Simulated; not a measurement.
Relaxation path of trigermane (intended: SMILES [GeH3][GeH2][GeH3]) (reference geometry (rough xTB geometry)). Level of theory: PBE0/def2-TZVP, restricted.

SMILES: [GeH3][GeH2][GeH3]
```xyz
11

Ge     1.9088     0.7062    -0.0060
Ge     0.1640    -0.9114    -0.1182
Ge    -2.0393    -0.0468     0.1069
H      3.2956     0.1468    -0.1366
H      1.8040     1.7516    -1.0818
H      1.9217     1.4789     1.2832
H      0.4136    -1.9989     0.9019
H      0.2827    -1.6664    -1.4235
H     -2.4065     0.8759    -1.0166
H     -2.2358     0.7619     1.3591
H     -3.1088    -1.0978     0.1316
```
Charge 0, spin multiplicity 1.

Energy above the end point at the optimiser's evaluations (trial steps that it rejected included):

```
evaluation | kcal/mol
        1 | ############################## 4.14
        2 | ### 0.36
        3 |  0.03
        4 |  0.01
        5 |  0.00
        6 |  0.00
        7 |  0.00
        8 |  0.00
        9 |  0.00
       10 |  0.00
       11 |  0.00
```

Distances along the way (Å):

```csv
evaluation,Ge2–Ge3,Ge1–Ge2,Ge3–H9
1,2.38,2.38,1.50
3,2.43,2.43,1.54
5,2.43,2.43,1.54
7,2.42,2.42,1.54
9,2.43,2.43,1.54
11,2.43,2.43,1.54
```

Outcome: the intended bonds are there; minimum (C2v).
